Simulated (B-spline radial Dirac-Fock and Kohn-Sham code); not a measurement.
Model: relaxed Dirac-Fock hole states (ΔSCF) with Breit and QED corrections and a finite nucleus. Program: a B-spline atomic structure program. Free neutral atoms.

**Question.** Order these X-ray lines by photon energy, lowest first.
A. Bk Lγ2
B. Pu Lγ1
C. Es Lβ4
D. Au Lγ6
E. Ra Lβ4
F. Ir Lγ5

**Answer.** F (12127.5 eV), D (13729.8 eV), E (14748.6 eV), C (20225.5 eV), B (21413.5 eV), A (23698.2 eV).

Values without a named source are computed, but for edge energies of neutral atoms, which are taken from tables.
